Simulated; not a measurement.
All-electron atom: neutral rutherfordium in [Rn] 5f14 6d2 7s2.

All-electron calculation, scalar-relativistic Kohn-Sham, r2SCAN, spin-polarised, spherical densities, finite nucleus; open shells are filled with parallel spins first (spin-orbit coupling, left out, can overturn this in heavy ions); meta-GGA in the generalised Kohn-Sham scheme; Fermi nuclear charge, rms radius 5.95 fm (estimated from 0.836 A^(1/3) + 0.57 fm). Program: a radial shooting solver on a logarithmic mesh with Libxc functionals.

Energy parts (eV):
total: -1046703.48
kinetic: 1309243.41
electron-nucleus: -2721723.73
Hartree: 381901.91
exchange-correlation: -16125.07

Orbitals (lengths in bohr, moments of r in powers of bohr):
1s down: occ. 1; eigenvalue (eV) -157808.5; <1/r> 156.3; <r^2> 0.0001811
1s up: occ. 1; eigenvalue (eV) -157808.5; <1/r> 156.3; <r^2> 0.0001811
2s up: occ. 1; eigenvalue (eV) -31052.07; <1/r> 36.95; <r^2> 0.002659
2s down: occ. 1; eigenvalue (eV) -31052.03; <1/r> 36.95; <r^2> 0.002659
2p up: occ. 3; eigenvalue (eV) -24464.09; <1/r> 28.36; <r^2> 0.002577
2p down: occ. 3; eigenvalue (eV) -24464.06; <1/r> 28.36; <r^2> 0.002577
3s down: occ. 1; eigenvalue (eV) -8154.942; <1/r> 13.41; <r^2> 0.01712
3s up: occ. 1; eigenvalue (eV) -8154.936; <1/r> 13.41; <r^2> 0.01712
3p down: occ. 3; eigenvalue (eV) -6370.165; <1/r> 11.05; <r^2> 0.01948
3p up: occ. 3; eigenvalue (eV) -6370.159; <1/r> 11.06; <r^2> 0.01948
3d up: occ. 5; eigenvalue (eV) -5106.758; <1/r> 10.07; <r^2> 0.01647
3d down: occ. 5; eigenvalue (eV) -5106.746; <1/r> 10.07; <r^2> 0.01647
4s up: occ. 1; eigenvalue (eV) -2231.600; <1/r> 5.873; <r^2> 0.07708
4s down: occ. 1; eigenvalue (eV) -2231.582; <1/r> 5.873; <r^2> 0.07708
4p up: occ. 3; eigenvalue (eV) -1650.575; <1/r> 4.971; <r^2> 0.09362
4p down: occ. 3; eigenvalue (eV) -1650.562; <1/r> 4.971; <r^2> 0.09362
4d up: occ. 5; eigenvalue (eV) -1166.659; <1/r> 4.470; <r^2> 0.1011
4d down: occ. 5; eigenvalue (eV) -1166.640; <1/r> 4.470; <r^2> 0.1011
4f up: occ. 7; eigenvalue (eV) -690.8903; <1/r> 4.122; <r^2> 0.09411
4f down: occ. 7; eigenvalue (eV) -690.8742; <1/r> 4.122; <r^2> 0.09410
5s up: occ. 1; eigenvalue (eV) -529.3720; <1/r> 2.726; <r^2> 0.3105
5s down: occ. 1; eigenvalue (eV) -529.3153; <1/r> 2.726; <r^2> 0.3105
5p up: occ. 3; eigenvalue (eV) -342.0940; <1/r> 2.294; <r^2> 0.4049
5p down: occ. 3; eigenvalue (eV) -342.0592; <1/r> 2.294; <r^2> 0.4050
5d up: occ. 5; eigenvalue (eV) -172.7088; <1/r> 1.939; <r^2> 0.5381
5d down: occ. 5; eigenvalue (eV) -172.6919; <1/r> 1.939; <r^2> 0.5380
6s up: occ. 1; eigenvalue (eV) -78.7048; <1/r> 1.167; <r^2> 1.473
6s down: occ. 1; eigenvalue (eV) -78.4128; <1/r> 1.172; <r^2> 1.460
6p up: occ. 3; eigenvalue (eV) -34.6719; <1/r> 0.8838; <r^2> 2.429
6p down: occ. 3; eigenvalue (eV) -33.8235; <1/r> 0.8933; <r^2> 2.381
5f up: occ. 7; eigenvalue (eV) -17.8421; <1/r> 1.406; <r^2> 1.076
5f down: occ. 7; eigenvalue (eV) -17.6635; <1/r> 1.412; <r^2> 1.056
7s up: occ. 1; eigenvalue (eV) -6.4001; <1/r> 0.3873; <r^2> 11.90
7s down: occ. 1; eigenvalue (eV) -5.3058; <1/r> 0.3671; <r^2> 13.23
6d up: occ. 2; eigenvalue (eV) -2.5404; <1/r> 0.4784; <r^2> 9.255
6d down: occ. 0; eigenvalue (eV) -1.1738; <1/r> 0.4685; <r^2> 10.01

The highest occupied level is 6d up at -2.540 eV. Spin moment in Bohr magnetons: 2. The density falls to 0.001 e/bohr^3 at r = 4.98 bohr. The spin density at the nucleus is 26.62 e/bohr^3 (1s 0.45, 2s -2.40, 3s 1.46, 4s 1.93, 5s 1.22, 6s -51.05, 7s 75.00). For comparison, the ionisation energy in NIST's Atomic Spectra Database is 6.02 eV (theoretical). In exact Kohn-Sham theory the highest level is minus the ionisation energy, but local and semilocal functionals leave it too shallow, through self-interaction and a potential that decays too fast; potentials with the right tail come closer. Summed over all electrons, <r^2> = 87.74 bohr^2, which gives a Langevin (diamagnetic) susceptibility term of -69.5 x 10^-6 cm^3/mol. The electron density at the nucleus is 1.95e+07 e/bohr^3 (large components only).

Run time: the run behind this took 0.45 s (wall time) on one thread (processor not recorded).
